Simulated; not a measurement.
Breaking the Al1–H2 bond in AlFH2 (SMILES [F][AlH2]) (multiplicity 1 held, fragments rigid). Energies count from the point at 1.570 Å.
Geometry at that point (charge 0, multiplicity 1):
```xyz
4

Al    -0.2467    -0.4788     0.1584
H      0.4707    -1.3122     1.2788
H     -1.5894    -0.8593    -0.5605
F      0.4806     0.9329    -0.3086
```

R- and RO- levels are restricted; in cc, def2 and unpolarised 6-31G sets they are followed outwards from rest. Active spaces are followed from a long bond inwards. Levels need not reach the same state.

Cores are frozen in the correlated methods.

Programs: an electronic-structure code with Gaussian orbitals. Each number belongs to the level named beside it.

R-PBE/cc-pV(T+d)Z gives 108.97 kcal/mol for the energy at R = 5.024 Å.

Problem. Where do these levels fall relative to PBE: R-r2SCAN/cc-pV(T+d)Z, R-B3LYP/cc-pV(T+d)Z, R-wB97X-V/cc-pV(T+d)Z, R-MP2/cc-pV(T+d)Z, R-CCSD(T)/cc-pV(T+d)Z, SC-NEVPT2 on CASSCF(2,2)/cc-pV(T+d)Z, FIC-MRCISD+Q on CASSCF(2,2)/cc-pV(T+d)Z.

Solution. R-r2SCAN/cc-pV(T+d)Z 9.51; R-B3LYP/cc-pV(T+d)Z 11.73; R-wB97X-V/cc-pV(T+d)Z 39.19; R-MP2/cc-pV(T+d)Z 10.78; R-CCSD(T)/cc-pV(T+d)Z -27.73; SC-NEVPT2 on CASSCF(2,2)/cc-pV(T+d)Z -25.34; FIC-MRCISD+Q on CASSCF(2,2)/cc-pV(T+d)Z -20.91 kcal/mol. 4 of 7 lie above PBE; the widest gap is to R-wB97X-V/cc-pV(T+d)Z. With the bond stretched this far, restricted CCSD(T) breaks down and here falls below both multireference levels: its value reflects a failure of the method and is not the bond's true energy.

Doubts at one or more of the structures used: a restricted determinant that unrestricted orbitals would lower (R-PBE/cc-pV(T+d)Z, R-r2SCAN/cc-pV(T+d)Z, R-B3LYP/cc-pV(T+d)Z, R-wB97X-V/cc-pV(T+d)Z, R-MP2/cc-pV(T+d)Z, R-CCSD(T)/cc-pV(T+d)Z); other coupled-cluster roots lie near (R-CCSD(T)/cc-pV(T+d)Z); T1 above 0.05 (R-CCSD(T)/cc-pV(T+d)Z).
